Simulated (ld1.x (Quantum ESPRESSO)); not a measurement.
# PBEsol PAW dataset for Tb, non-relativistic all-electron reference.

ld1.x (Quantum ESPRESSO) 7.5 was run on this input:

```
&input
   title='Tb', zed=65., rel=0, dft='PBESOL', iswitch=3,
   config='[Xe] 4f9 5d0 6s1.5 6p0',
   nld=4, rlderiv=3.05, eminld=-5.0, emaxld=5.0, deld=0.02
 /
 &inputp
   pseudotype=3, lpaw=.true., tm=.true., lloc=-1, rcloc=0.80,
   nlcc=.true., new_core_ps=.true., rcore=0.75,
   which_augfun='PSQ', rmatch_augfun_nc=.true.,
   file_pseudopw='Tb.UPF', file_wfcaegen='ae.wfc', file_wfcncgen='nc.wfc', file_beta='beta', file_chi='chi', file_wfcusgen='us.wfc'
 /
8
5S  1  0   2.00   0.00  1.85  2.10  0.0
6S  2  0   1.50   0.00  1.85  2.10  0.0
5P  2  1   6.00   0.00  2.15  2.80  0.0
6P  3  1   0.00   0.00  2.15  2.80  0.0
5D  3  2   0.00   0.00  2.00  2.30  0.0
5D  3  2   0.00   0.80  2.00  2.30  0.0
4F  4  3   9.00   0.00  0.80  1.00  0.0
4F  4  3   0.00   1.80  0.80  1.00  0.0
 &test
   configts(1)='4f9 5s2 5p6 5d0 6s1.5 6p0'
 /
```

Command:

```bash
ld1.x < Tb.in > Tb.out
```

The program printed (shortened: banner, matrices, multipoles, cross overlaps and the repeated all-electron block are left out):

```
Program LD1 v.7.5
     --------------------------- All-electron run ----------------------------

     Tb

     atomic number is 65.00
     dft =PBESOL   lsd =0 sic =0 latt =0  beta=0.20 tr2=1.0E-14
     Exchange-correlation= PBESOL
                           (   1   4  10   8   0   0   0)
     mesh =1263 r(mesh) =  99.54529 a.u. xmin = -7.00 dx = 0.01250
     1 Ry =  13.60569312 eV

     n l     nl                  e(Ry)          e(Ha)          e(eV)
     1 0     1S 1( 2.00)     -3572.5893     -1786.2946    -48607.5536
     2 0     2S 1( 2.00)      -570.6633      -285.3317     -7764.2700
     2 1     2P 1( 6.00)      -543.4469      -271.7234     -7393.9712
     3 0     3S 1( 2.00)      -125.9739       -62.9869     -1713.9616
     3 1     3P 1( 6.00)      -113.7984       -56.8992     -1548.3057
     4 0     4S 1( 2.00)       -24.4944       -12.2472      -333.2628
     4 1     4P 1( 6.00)       -19.7062        -9.8531      -268.1163
     3 2     3D 1(10.00)       -91.0940       -45.5470     -1239.3971
     5 0     5S 1( 2.00)        -3.2369        -1.6184       -44.0399
     5 1     5P 1( 6.00)        -1.9822        -0.9911       -26.9687
     4 2     4D 1(10.00)       -11.1510        -5.5755      -151.7167
     4 3     4F 1( 9.00)        -0.7143        -0.3571        -9.7182
     5 2     5D 1( 0.00)        -0.3417        -0.1708        -4.6488
     6 0     6S 1( 1.50)        -0.4233        -0.2117        -5.7598
     6 1     6P 1( 0.00)        -0.2424        -0.1212        -3.2977

     final scf error:  5.3E-15 reached in  29 iterations

     Etot =  -22452.061272 Ry,  -11226.030636 Ha, -305475.855641 eV

     Ekin =   22444.737360 Ry,   11222.368680 Ha,  305376.208742 eV
     Encl =  -53321.124433 Ry,  -26660.562217 Ha, -725470.856009 eV
     Eh   =    8908.619171 Ry,    4454.309586 Ha,  121207.938596 eV
     Exc  =    -484.293370 Ry,    -242.146685 Ha,   -6589.146969 eV

     normalization and overlap integrals

     s(1S/1S) =  1.000000  <r> =   0.0233  <r2> =    0.0007  r(max) =   0.0154
     s(2S/2S) =  1.000000  <r> =   0.0993  <r2> =    0.0116  r(max) =   0.0842
     s(2P/2P) =  1.000000  <r> =   0.0842  <r2> =    0.0086  r(max) =   0.0656
     s(3S/3S) =  1.000000  <r> =   0.2559  <r2> =    0.0746  r(max) =   0.2347
     s(3P/3P) =  1.000000  <r> =   0.2456  <r2> =    0.0697  r(max) =   0.2233
     s(4S/4S) =  1.000000  <r> =   0.5774  <r2> =    0.3760  r(max) =   0.5356
     s(4P/4P) =  1.000000  <r> =   0.5907  <r2> =    0.3967  r(max) =   0.5423
     s(3D/3D) =  1.000000  <r> =   0.2176  <r2> =    0.0555  r(max) =   0.1783
     s(5S/5S) =  1.000000  <r> =   1.4256  <r2> =    2.2887  r(max) =   1.2689
     s(5P/5P) =  1.000000  <r> =   1.6176  <r2> =    2.9794  r(max) =   1.3849
     s(4D/4D) =  1.000000  <r> =   0.6250  <r2> =    0.4533  r(max) =   0.5491
     s(4F/4F) =  1.000000  <r> =   0.8531  <r2> =    0.9775  r(max) =   0.5423
     s(5D/5D) =  1.000000  <r> =   2.8765  <r2> =   10.1519  r(max) =   2.0150
     s(6S/6S) =  1.000000  <r> =   4.1915  <r2> =   19.7911  r(max) =   3.6715
     s(6P/6P) =  1.000000  <r> =   5.2883  <r2> =   31.6239  r(max) =   4.5408

     ------------------------ End of All-electron run ------------------------

     --------------------- Generating PAW atomic setup --------------------

      Generating local potential from pseudized AE potential:
      Matching radius rcloc =   0.8000

      Local pseudo, rcloc= 0.799 Estimated cut-off energy=    38.67 Ry

      Computing core charge for nlcc:

       r > 0.75 : true rho core
      Core charge pseudized with two Bessel functions
      Integrated core pseudo-charge :  27.45
      Wfc-us  5S rcutus= 2.118  Estimated cut-off energy=    12.01 Ry
      Wfc-us  6S rcutus= 2.118  Estimated cut-off energy=    23.62 Ry
      Wfc-us  5P rcutus= 2.789  Estimated cut-off energy=    11.13 Ry
      Wfc-us  6P rcutus= 2.789  Estimated cut-off energy=    20.85 Ry
      Wfc-us  5D rcutus= 2.283  Estimated cut-off energy=    21.51 Ry
      Wfc-us  5D rcutus= 2.283  Estimated cut-off energy=    25.46 Ry
      Wfc-us  4F rcutus= 1.001  Estimated cut-off energy=   156.89 Ry
      Wfc-us  4F rcutus= 1.001  Estimated cut-off energy=   183.65 Ry

     Required augmentation: PSQ   radius:    2.800000

     Q pseudized with Bessel functions
     Expected ecutrho=     884.5175 due to l1=  3   l2=  3

     Estimated PAW energy = -701.251879 Ryd

     ------------------- End of pseudopotential generation -------------------

     Computing logarithmic derivative in   3.06296
     Computing logarithmic derivative in   3.06296
     Computing the partial wave expansion
     R is outside the sphere for l=    0 j= 0.00
     R is outside the sphere for l=    0 j= 0.00
     R is outside the sphere for l=    1 j= 0.00
     R is outside the sphere for l=    1 j= 0.00
     R is outside the sphere for l=    2 j= 0.00
     R is outside the sphere for l=    2 j= 0.00
     R is outside the sphere for l=    3 j= 0.00
     R is outside the sphere for l=    3 j= 0.00

     ---------------------- Testing the pseudopotential ----------------------

     Tb

     atomic number is 65.00   valence charge is 19.00
     dft = SLA  PW   PSX  PSC   lsd =0 sic =0 latt =0  beta=0.20 tr2=1.0E-14
     mesh =1263 r(mesh) =  99.54529 xmin = -7.00 dx = 0.01250

     n l     nl             e AE (Ry)        e PS (Ry)    De AE-PS (Ry)
     4 3     4F   1( 9.00)       -0.71427       -0.71427       -0.00000
     1 0     5S   1( 2.00)       -3.23687       -3.23687       -0.00000
     2 1     5P   1( 6.00)       -1.98216       -1.98216       -0.00000
     3 2     5D   1( 0.00)       -0.34168       -0.34168       -0.00000
     2 0     6S   1( 1.50)       -0.42333       -0.42333       -0.00000
     3 1     6P   1( 0.00)       -0.24238       -0.24238       -0.00000

     eps = 1.4E-15  iter =  4

     Etot =  -22452.061272 Ry,  -11226.030636 Ha, -305475.855641 eV
     Etotps =  -701.251880 Ry,    -350.625940 Ha,   -9541.017875 eV

     Ekin =     503.249704 Ry,     251.624852 Ha,    6847.061030 eV
     Encl =    -960.400463 Ry,    -480.200231 Ha,  -13066.913973 eV
     Ehrt =     240.192254 Ry,     120.096127 Ha,    3267.982104 eV
     Ecxc =    -484.293375 Ry,    -242.146687 Ha,   -6589.147037 eV
     (Ecc =    -104.020140 Ry,     -52.010070 Ha,   -1415.266108 eV)

     ---------------------- End of pseudopotential test ----------------------
```

The ghost test of this file was not conclusive. Its overlap operator is not positive definite in a basis up to 400 Ry (lowest eigenvalue s -1.65, p -1.18), so the file is unfit for use: the generalised eigenproblem breaks down once the basis is large enough, and its test numbers describe a broken file.

Generation and configuration tests took about 1.5 s on one core of a shared server CPU.

Transferability test of the new file with ld1.x, input:

```
&input
   title='Tb', zed=65., rel=0, dft='PBESOL', iswitch=2,
   config='[Xe] 4f9 5d0 6s1.5 6p0'
 /
 &test
   file_pseudo='Tb.UPF', nconf=8,
   configts(1)='4f9 5s2 5p6 5d0 6s1.5 6p0',
   configts(2)='4f9 5s2 5p6 5d0 6s2 6p0',
   configts(3)='4f9 5s2 5p6 5d0 6s1 6p0',
   configts(4)='4f9 5s2 5p6 5d0 6s0 6p0',
   configts(5)='4f8 5s2 5p6 5d0 6s2 6p0',
   configts(6)='4f9 5s2 5p6 5d0 6s0 6p1',
   configts(7)='4f9 5s2 5p6 5d0 6s0 6p2',
   configts(8)='4f8 5s2 5p6 5d1 6s2 6p0'
 /
```

```bash
ld1.x < Tb.test.in > Tb.test.out
```

Pseudopotential blocks of its output, shortened (energy terms left out):

```
     ---------------------- Testing the pseudopotential ----------------------

     n l     nl             e AE (Ry)        e PS (Ry)    De AE-PS (Ry)
     4 3     4F   1( 9.00)       -0.71427       -0.71427       -0.00000
     1 0     5S   1( 2.00)       -3.23687       -3.23687       -0.00000
     2 1     5P   1( 6.00)       -1.98216       -1.98216       -0.00000
     3 2     5D   1( 0.00)       -0.34168       -0.34168       -0.00000
     2 0     6S   1( 1.50)       -0.42333       -0.42333       -0.00000
     3 1     6P   1( 0.00)       -0.24238       -0.24238       -0.00000

     eps = 1.3E-15  iter =  4

     Etot =  -22452.061274 Ry,  -11226.030637 Ha, -305475.855668 eV
     Etotps =  -701.251880 Ry,    -350.625940 Ha,   -9541.017875 eV

     ---------------------- End of pseudopotential test ----------------------

          ---------------------- Testing the pseudopotential ----------------------

     n l     nl             e AE (Ry)        e PS (Ry)    De AE-PS (Ry)
     4 3     4F   1( 9.00)       -0.49971       -0.49938       -0.00033
     1 0     5S   1( 2.00)       -3.02185       -3.02163       -0.00022
     2 1     5P   1( 6.00)       -1.76786       -1.76768       -0.00018
     3 2     5D   1( 0.00)       -0.14735       -0.14728       -0.00006
     2 0     6S   1( 2.00)       -0.25541       -0.25541       -0.00001
     3 1     6P   1( 0.00)       -0.09744       -0.09728       -0.00015

     eps = 9.4E-15  iter = 14

     Etot =  -22452.230474 Ry,  -11226.115237 Ha, -305478.157751 eV
     Etotps =  -701.421086 Ry,    -350.710543 Ha,   -9543.320040 eV
     dEtot_ae =      -0.169200 Ry
     dEtot_ps =      -0.169206 Ry,   Delta E=       0.000006 Ry

     ---------------------- End of pseudopotential test ----------------------

          ---------------------- Testing the pseudopotential ----------------------

     n l     nl             e AE (Ry)        e PS (Ry)    De AE-PS (Ry)
     4 3     4F   1( 9.00)       -0.95048       -0.95104        0.00056
     1 0     5S   1( 2.00)       -3.47355       -3.47393        0.00037
     2 1     5P   1( 6.00)       -2.21768       -2.21800        0.00032
     3 2     5D   1( 0.00)       -0.55416       -0.55431        0.00014
     2 0     6S   1( 1.00)       -0.60006       -0.60008        0.00002
     3 1     6P   1( 0.00)       -0.39689       -0.39719        0.00030

     eps = 4.8E-15  iter = 12

     Etot =  -22451.805678 Ry,  -11225.902839 Ha, -305472.378113 eV
     Etotps =  -700.996283 Ry,    -350.498142 Ha,   -9537.540308 eV
     dEtot_ae =       0.255596 Ry
     dEtot_ps =       0.255596 Ry,   Delta E=      -0.000001 Ry

     ---------------------- End of pseudopotential test ----------------------

          ---------------------- Testing the pseudopotential ----------------------

     n l     nl             e AE (Ry)        e PS (Ry)    De AE-PS (Ry)
     4 3     4F   1( 9.00)       -1.47841       -1.48138        0.00296
     1 0     5S   1( 2.00)       -4.00238       -4.00437        0.00199
     2 1     5P   1( 6.00)       -2.74200       -2.74371        0.00171
     3 2     5D   1( 0.00)       -1.02335       -1.02432        0.00097
     2 0     6S   1( 0.00)       -0.96621       -0.96647        0.00025
     3 1     6P   1( 0.00)       -0.70872       -0.71054        0.00182

     eps = 3.1E-15  iter = 14

     Etot =  -22451.022350 Ry,  -11225.511175 Ha, -305461.720397 eV
     Etotps =  -700.212840 Ry,    -350.106420 Ha,   -9526.881015 eV
     dEtot_ae =       1.038923 Ry
     dEtot_ps =       1.039040 Ry,   Delta E=      -0.000117 Ry

     ---------------------- End of pseudopotential test ----------------------
```

The test run then stopped with an error in new_paw_hamiltonian: “negative rho”.
